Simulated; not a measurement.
Nb(CH2)Cl3 (CH2Cl3Nb). Total charge 0; singlet. Geometry PBE-D4/def2-SVP.

Cartesian coordinates in Å:
```
Nb -0.372 -0.582 0.193
C 0.494 0.986 -0.447
H 0.269 1.996 -0.048
H 1.312 0.948 -1.196
Cl -0.210 -2.147 -1.466
Cl -2.415 0.072 0.984
Cl 0.922 -1.273 1.980
```

In the def2 sets Nb takes a core potential; there is no spin–orbit coupling. At HF/def2-TZVP the restricted singlet is unstable: a solution with broken spin symmetry lies lower. The restricted singlet is unstable towards broken spin symmetry in Hartree–Fock (as tested in another run); at PBE-D4/def2-SVP, r2SCAN-D4/def2-TZVP, r2SCAN-D4/def2-TZVPD, CAM-B3LYP-D4/def2-TZVP this wasn't settled.

Task: Estimate the orbital energies around the gap (eV) with HF/def2-TZVP, PBE-D4/def2-SVP, r2SCAN-D4/def2-TZVP, r2SCAN-D4/def2-TZVPD, CAM-B3LYP-D4/def2-TZVP.

Result: 
```
orbital  HF/def2-TZVP  PBE-D4/def2-SVP  r2SCAN-D4/def2-TZVP  r2SCAN-D4/def2-TZVPD  CAM-B3LYP-D4/def2-TZVP
 HOMO−9        -14.61            -9.79               -10.23                -10.23                  -12.65
 HOMO−8        -14.23            -9.50                -9.93                 -9.94                  -12.31
 HOMO−7        -14.18            -9.08                -9.54                 -9.54                  -12.05
 HOMO−6        -13.83            -9.06                -9.49                 -9.49                  -11.93
 HOMO−5        -13.80            -8.91                -9.35                 -9.35                  -11.86
 HOMO−4        -13.25            -8.52                -8.98                 -8.98                  -11.34
 HOMO−3        -13.23            -8.37                -8.82                 -8.82                  -11.26
 HOMO−2        -12.99            -8.04                -8.48                 -8.48                  -10.98
 HOMO−1        -12.49            -8.03                -8.48                 -8.48                  -10.72
   HOMO         -9.71            -5.97                -6.30                 -6.30                   -8.51
   LUMO          0.60            -4.04                -4.07                 -4.08                   -2.21
 LUMO+1          0.73            -3.34                -3.44                 -3.45                   -1.71
 LUMO+2          1.19            -3.15                -3.22                 -3.23                   -1.44
 LUMO+3          1.92            -1.67                -1.77                 -1.80                   -0.15
 LUMO+4          2.04            -1.52                -1.58                 -1.61                   -0.05
 LUMO+5          2.13            -0.55                -0.08                 -0.25                    0.60
```

Time and hardware: 5 timed runs behind this (inputs of 7 atoms) needed 0.75 to 3.2 s of wall time each (median 2.6 s), on 4 threads of Intel Xeon Platinum 8488C. For example: PBE-D4/def2-SVP single point, 0.75 s; CAM-B3LYP-D4/def2-TZVP single point, 2.6 s; r2SCAN-D4/def2-TZVP single point, 3 s; r2SCAN-D4/def2-TZVPD single point, 3.2 s. Launch command: `dft run in.yaml --threads 4 --pin off --events-out ev --progress --plain --max-ram 3916MiB`. Each time covers all that its run computed. The hosts were shared, so the times are rough. The program was a development build.
